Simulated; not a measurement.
Two members of one family (Same ligands, another metal), computed with an electronic-structure code in the gas phase; def2 core potentials for Hf, Zr, no spin–orbit coupling. The two geometries come from different levels. Binding counts from free atoms in the multiplicity of their measured ground term, without zero-point energy. A dash marks a value that wasn't run or was left out as unsound. The structures are stationary points that may keep the symmetry of their start.

First: HfCp2MeH (singlet, charge 0, PBE-D4/def2-SVP geometry).

```xyz
26

Hf    0.333    0.031   -0.195
C    -0.756    2.087   -1.191
C     0.378    2.561   -0.472
C     0.152    2.316    0.917
C    -1.123    1.699    1.056
C    -1.679    1.538   -0.249
H    -0.899    2.134   -2.277
H     1.271    3.028   -0.903
H     0.849    2.552    1.731
H    -1.593    1.395    1.998
H    -2.657    1.098   -0.485
C     1.121   -2.356    0.311
C    -0.301   -2.388    0.266
C    -0.794   -1.587    1.339
C     0.334   -1.075    2.057
C     1.517   -1.552    1.421
H     1.799   -2.841   -0.402
H    -0.909   -2.919   -0.476
H    -1.849   -1.427    1.590
H     0.297   -0.439    2.950
H     2.548   -1.339    1.726
C    -0.008   -0.665   -2.316
H     0.505   -1.626   -2.536
H     0.400    0.100   -3.017
H    -1.080   -0.799   -2.588
H     2.142    0.472   -0.254
```

```tsv
level	HOMO (eV)	LUMO (eV)	gap (eV)	binding per atom (eV)
PBE-D4/def2-SVP	-5.66	-2.03	3.63	4.93
PBE-D4/def2-TZVP	-5.70	-2.04	3.66	4.88
r2SCAN-D4/def2-TZVP	-5.95	-1.84	4.11	4.77
PBE0-D4/def2-SVP	-6.91	-1.16	5.75	4.85
PBE0-D4/def2-TZVP	-6.90	-1.12	5.78	4.80
```

Metal–donor distances: 11 × C 2.26 to 2.56 Å, 1 × H 1.86 Å.

Second: ZrCp2MeH (singlet, charge 0, r2SCAN-D4/def2-SVP geometry).

Cartesian coordinates in Å:
```
Zr 0.2236 -0.2186 -0.1151
C -0.6657 -2.1376 1.2755
C -1.3422 -2.2022 0.0262
C -2.1423 -1.0357 -0.0920
C -1.9708 -0.2586 1.0919
C -1.0630 -0.9476 1.9386
H 0.0490 -2.8714 1.6535
H -1.2605 -3.0029 -0.7078
H -2.7879 -0.7845 -0.9351
H -2.4725 0.6833 1.3212
H -0.7134 -0.6115 2.9153
C 1.6295 1.4735 -1.3690
C 1.0233 2.1791 -0.2975
C -0.3814 2.1726 -0.5103
C -0.6358 1.4821 -1.7326
C 0.6085 1.0579 -2.2677
H 2.6965 1.2712 -1.4786
H 1.5409 2.6239 0.5519
H -1.1271 2.6484 0.1268
H -1.6158 1.3227 -2.1846
H 0.7563 0.5075 -3.1960
C 1.9699 -0.3603 1.2754
H 2.7335 0.4313 1.3322
H 2.3739 -1.1346 0.5654
H 1.8897 -0.8533 2.2561
H 0.6836 -1.4347 -1.4438
```

What does the change do? Estimate second minus first.


```csv
level,Δ HOMO (eV),Δ LUMO (eV),Δ gap (eV),Δ binding per atom (eV)
PBE-D4/def2-SVP,0.10,0.15,0.04,–
PBE-D4/def2-TZVP,0.07,0.08,0.01,–
r2SCAN-D4/def2-TZVP,0.10,0.07,-0.03,–
PBE0-D4/def2-SVP,0.15,0.16,0.01,0.01
PBE0-D4/def2-TZVP,0.13,0.09,-0.04,0.00
```

Metal–donor distances: 11 × C 2.24 to 2.53 Å, 1 × H 1.86 Å.

Time and hardware: 23 timed runs behind this (inputs of 26 atoms) needed 2.4 s to 4.2 min of wall time each (median 11 s), on 2 to 4 threads of AMD EPYC 7R13 or Arm Neoverse V2, plus one NVIDIA H100 GPU for 11 of the runs. For example: PBE0-D4/def2-TZVP single point (4 runs), 3.9 to 28 s each on 2 to 4 threads, plus one NVIDIA H100 GPU for 3 of the runs; r2SCAN-D4/def2-TZVP single point (3 runs), 3 to 26 s each on 2 to 4 threads, plus one NVIDIA H100 GPU for 2 of the runs; PBE-D4/def2-SVP single point (5 runs), 3 to 21 s each on 2 to 4 threads, plus one NVIDIA H100 GPU for one of the runs; r2SCAN-D4/def2-SVP relaxation, 4.2 min on 4 threads. Each time covers all that its run computed. The hosts and some GPUs were shared, and the program was a development build.
